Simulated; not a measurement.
Values are calculated unless marked as measured or tabulated.
Q: Species: Cf5+. Configuration: [Xe] 4f14 5d9 5f8 6s2 6p6 (not the ground configuration). Code: a radial shooting solver on a logarithmic mesh with Libxc functionals. Model: scalar-relativistic Kohn-Sham, r2SCAN, spin-polarised, spherical densities, finite nucleus; open shells are filled with parallel spins first (spin-orbit coupling, left out, can overturn this in heavy ions); meta-GGA in the generalised Kohn-Sham scheme; Fermi nuclear charge, rms radius 5.84 fm (estimated from 0.836 A^(1/3) + 0.57 fm). Some entries of the table are withheld. Estimate them.

| orbital | occ. | eigenvalue (hartree) | <r> (bohr) |
|---|---|---|---|
| 1s down | 1 | -4987.039 | 0.01240 |
| 1s up | 1 | -4987.039 | 0.01240 |
| 2s up | 1 | -959.3687 | 0.05198 |
| 2s down | 1 | -959.3547 | 0.05198 |
| 2p up | 3 | -778.6624 | 0.04935 |
| 2p down | 3 | -778.6500 | 0.04935 |
| 3s up | 1 | -249.6263 | 0.1342 |
| 3s down | 1 | -249.5736 | 0.1342 |
| 3p up | 3 | -200.0468 | 0.1400 |
| 3p down | 3 | -199.9901 | 0.1400 |
| 3d up | 5 | -160.9996 | 0.1279 |
| 3d down | 5 | -160.9501 | 0.1279 |
| 4s up | 1 | -68.13305 | 0.2887 |
| 4s down | 1 | -68.10091 | 0.2888 |
| 4p up | 3 | -51.92393 | 0.3135 |
| 4p down | 3 | -51.90352 | 0.3136 |
| 4d up | 5 | -36.97877 | 0.3244 |
| 4d down | 5 | -36.95189 | 0.3244 |
| 4f up | 7 | -21.70674 | 0.3156 |
| 4f down | 7 | -21.65552 | 0.3155 |
| 5s up | 1 | -17.59083 | 0.5911 |
| 5s down | 1 | -17.40464 | 0.5882 |
| 5p up | 3 | -12.45578 | 0.6661 |
| 5p down | 3 | -12.21143 | 0.6632 |
| 5d up | 5 | -7.35101 | 0.7649 |
| 5d down | 4 | -7.07715 | 0.7640 |
| 6s up | 1 | (1) | 1.244 |
| 6s down | 1 | (2) | 1.267 |
| 6p up | 3 | (3) | 1.488 |
| 6p down | 3 | (4) | 1.517 |
| 5f up | 7 | (5) | 1.021 |
| 5f down | 1 | (6) | 1.049 |

A: 
(1) 6s up eigenvalue (hartree): -4.41691
(2) 6s down eigenvalue (hartree): -4.25143
(3) 6p up eigenvalue (hartree): -3.04447
(4) 6p down eigenvalue (hartree): -2.94249
(5) 5f up eigenvalue (hartree): -2.58327
(6) 5f down eigenvalue (hartree): -2.34053

Timing: the calculation behind this took 0.62 s of wall time on one thread (processor not recorded).
